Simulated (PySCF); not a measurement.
CH9GeNOSi

The system: CH9GeNOSi, a small molecule; neutral, singlet. The structure, one conformer, was relaxed in the gas phase by PBE0-D3(BJ)/def2-SVP. No frequency run checks that it is a minimum.

SMILES: C[Si](N)(O)[GeH3]

```csv
atom,x (Å),y (Å),z (Å)
Si1,-0.131,-0.384,-0.073
C2,0.537,-0.321,1.676
Ge3,-0.693,1.790,-0.864
N4,1.063,-1.198,-1.026
O5,-1.587,-1.201,-0.187
H6,0.840,-1.323,2.023
H7,1.411,0.345,1.743
H8,-0.232,0.060,2.364
H9,-1.864,2.431,-0.091
H10,0.518,2.743,-0.735
H11,-1.081,1.759,-2.358
H12,2.024,-1.254,-0.710
H13,1.010,-1.203,-2.038
H14,-1.506,-2.160,-0.127
```

Shieldings: GIAO PBE0/pcSseg-1. Shifts are against computed references at the same level: C TMS (σ 184.4 ppm), H TMS (σ 31.27 ppm), Si TMS (σ 352.0 ppm). Core levels by delta-SCF with SCAN, pcX-2 on the ionised atom and pcseg-1 elsewhere, spin-free X2C (2p3/2 is the spin-free 2p value less a third of a first-order spin-orbit splitting); from the vacuum level, for chosen atoms.

Question: Give the NMR and core-level values of the distinct atoms.

Answer: 
| atoms | bonded to | σ (ppm) | δ (ppm) | core level (eV) |
| --- | --- | --- | --- | --- |
| Si1 | 1 C + 1 Ge + 1 N + 1 O | 344.1 | 7.9 | 2p3/2 106.90 |
| C2 | 1 Si + 3 H | 181.0 | 3.4 | 1s 290.16 |
| Ge3 | 1 Si + 3 H | 1694.2 | - | - |
| N4 | 1 Si + 2 H | 226.4 | - | 1s 404.60 |
| O5 | 1 Si + 1 H | 266.2 | - | 1s 538.09 |
| H6 H7 H8 | 1 C | 31.04 | 0.23 | - |
| H9 H10 H11 | 1 Ge | 27.98 | 3.29 | - |
| H12 | 1 N | 30.50 | 0.77 | - |
| H13 | 1 N | 30.48 | 0.79 | - |
| H14 | 1 O | 30.16 | 1.11 | - |

Values are those of this one static structure, with the three H of a rotating XH3 group averaged; atoms that internal rotation interchanges would show their mean in an NMR spectrum.

Question: By CAM-B3LYP/def2-SVPD (TDDFT singlets, Tamm-Dancoff triplets, ionisation by delta-SCF), where does absorption start, and what does vertical ionisation take?

Answer: The lowest singlet lies at 6.30 eV (f 0.084), the strongest of the first 6 at 7.84 eV (f 0.192), the lowest triplet at 5.93 eV; vertical ionisation takes 9.20 eV.

Shieldings and excitations lack spin-orbit coupling, which matters at and next to atoms heavier than Zn.

The 3 runs behind this took 2.1 min in all, one thread each of Arm Neoverse V2 on a shared host, launched as `OMP_NUM_THREADS=1 python cluster_run.py task.json out`.
